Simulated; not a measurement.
Reactions of `C[O][Ge][OH]`.

Gas-phase electronic energies from the program, PBE0-D4/def2-TZVP geometries. CCSD(T)/CBS adds triple-zeta CCSD(T) − MP2 to the extrapolated MP2 energy (def2 sets, frozen cores). This one scheme is used for every species, atoms too. No spin–orbit coupling; open shells (•) take unrestricted orbitals. Spin–orbit coupling would lower the free atoms: a little for C, O; clearly for Ge. For Ge outer-core shells are correlated without core-valence functions, so the limit isn't a true one: a few kJ/mol of doubt a bond, and 10 to 20 or more in all where bonds break to atoms. Scalar relativity is left out up to krypton. Each species was taken in one conformer, which may not be the lowest.

**Question.** Order these by ΔE at CCSD(T)/CBS, lowest first. (Best estimate.)
A. `C[O][Ge][OH]` → C• + Ge• + 4 H• + 2 O•
B. `C[O][Ge][OH]` + H₂ → `C[O][GeH]` + H₂O
C. `C[O][Ge][OH]` → `[CH2]` (triplet) + `[OH][Ge][OH]`
D. `C[O][Ge][OH]` + CH₃OH → `C[O][Ge][O]C` + H₂O
E. `C[O][Ge][OH]` + `C=C=C(C)F` → `[OH][Ge][F]` + `C=C=C(C)OC`
F. `C[O][Ge][OH]` + H–F → `C[O][Ge][F]` + H₂O
G. `C[O][Ge][OH]` → `O=[C](O)[GeH3]`
H. `C[O][Ge][OH]` + NH₃ → `C[O][Ge][NH2]` + H₂O

**Answer.** E (-44.0 kJ/mol), F (-33.6 kJ/mol), D (-3.3 kJ/mol), H (+24.9 kJ/mol), B (+88.5 kJ/mol), G (+128.9 kJ/mol), C (+387.0 kJ/mol), A (+2975.9 kJ/mol).

Largest T1 diagnostic: 0.016, for `C[O][GeH]`.

Wall times of runs on species here (2 to 14 atoms): PBE0-D4/def2-TZVP relaxation (16 runs), 0.15 s to 2.2 min each; PBE0-D4/def2-TZVP vibrational analysis (14 runs), 0.15 s to 2.9 min each. They ran on 2 to 4 threads of various AMD EPYC, Arm Neoverse and Intel Xeon processors (where recorded). Some hosts were shared with other jobs. The program was a development build.
